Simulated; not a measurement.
Program: an electronic-structure code.

input.yaml

```yaml
crystal:
  lattice:
    - [0.0, 5.43, 5.43]
    - [5.43, 0.0, 5.43]
    - [5.43, 5.43, 0.0]
  atoms:
    - { symbol: Si, position: [0.00595428, 0.00551625, -0.02051484] }
    - { symbol: Si, position: [0.12680769, 0.12636274, 0.11167666] }
    - { symbol: Si, position: [-0.01433439, -0.01472921, 0.48592674] }
    - { symbol: Si, position: [0.10988003, 0.10983054, 0.60969305] }
    - { symbol: Si, position: [0.004527, 0.4994386, 0.00028308] }
    - { symbol: Si, position: [0.1354154, 0.62045082, 0.12077862] }
    - { symbol: Si, position: [0.00578082, 0.47948585, 0.50605908] }
    - { symbol: Si, position: [0.12688369, 0.6111516, 0.62714217] }
    - { symbol: Si, position: [0.49990139, 0.00395633, 0.00024734] }
    - { symbol: Si, position: [0.62075404, 0.13492101, 0.12080978] }
    - { symbol: Si, position: [0.47959675, 0.00540938, 0.50612703] }
    - { symbol: Si, position: [0.61148506, 0.12641083, 0.62711374] }
    - { symbol: Si, position: [0.50772851, 0.50717842, 0.00809251] }
    - { symbol: Si, position: [0.63141321, 0.63086804, 0.13171565] }
    - { symbol: Si, position: [0.49999136, 0.49949316, 0.50485078] }
    - { symbol: Si, position: [0.62064959, 0.62037559, 0.63571512] }
    - { symbol: Cu, position: [0.84245935, 0.84230373, 0.34244879] }
total_charge: 1
basis:
  ecutwfc: 420.0
kpoints:
  mp_grid: { grid: [2, 2, 2] }
hamiltonian:
  xc: pbesol
  pseudopotentials: { kind: paw, paw: { folder: soft_1 } }
scf:
  occupations: { method: fermi_dirac, width: 0.05 }
  lower_state_search: "off"
  max_iter: 96
neb:
  images: 4
  f_tol: 0.05
  max_iterations: 8
  order_check: false
  climbing: immediate
  final_atoms:
    - { symbol: Cu, position: [0.84259534, 0.8423196, 0.4728731] }
    - { symbol: Si, position: [0.62121441, 0.62096584, 0.6226705] }
    - { symbol: Si, position: [0.50882611, 0.5077137, 0.47605651] }
    - { symbol: Si, position: [0.63228319, 0.63156676, 0.10480973] }
    - { symbol: Si, position: [0.50071559, 0.49981093, -0.00491959] }
    - { symbol: Si, position: [0.62113991, 0.13542379, 0.62265463] }
    - { symbol: Si, position: [0.4797759, 0.00605118, 0.50839871] }
    - { symbol: Si, position: [0.61231904, 0.12665741, 0.1345945] }
    - { symbol: Si, position: [0.50073399, 0.00463521, -0.00492817] }
    - { symbol: Si, position: [0.13638861, 0.62056862, 0.62255554] }
    - { symbol: Si, position: [0.00666542, 0.47969481, 0.50817909] }
    - { symbol: Si, position: [0.12747919, 0.61160672, 0.13436552] }
    - { symbol: Si, position: [0.00541188, 0.49993281, -0.00501131] }
    - { symbol: Si, position: [0.10994575, 0.11003894, 0.67000964] }
    - { symbol: Si, position: [0.00657958, 0.00562217, 0.50817437] }
    - { symbol: Si, position: [0.12749756, 0.12679117, 0.13435857] }
    - { symbol: Si, position: [-0.01352941, -0.01437671, 0.04256503] }
```

Run as:

```bash
$ dft run input.yaml --threads 1 --pin off --max-ram 3072MiB --backend cpu --events-out ev --progress --plain --runs-dir out
```

**Question.** What does the program answer?

**Answer.** The input was rejected before any iteration.

```
Error: 2 input errors — fix all and re-run
  1. invalid value for `neb.final_atoms`: atom 0 is Cu but atom 0 of crystal.atoms is Si — the final endpoint must list the same atoms in the same order
  2. invalid value for `neb.final_atoms`: atom 16 is Si but atom 16 of crystal.atoms is Cu — the final endpoint must list the same atoms in the same order
```

Run time: the PBEsol path search behind this (17 atoms in its input) lasted 0.02 s of wall time on one thread of Arm Neoverse V2. The host was shared, and the program was a development build.
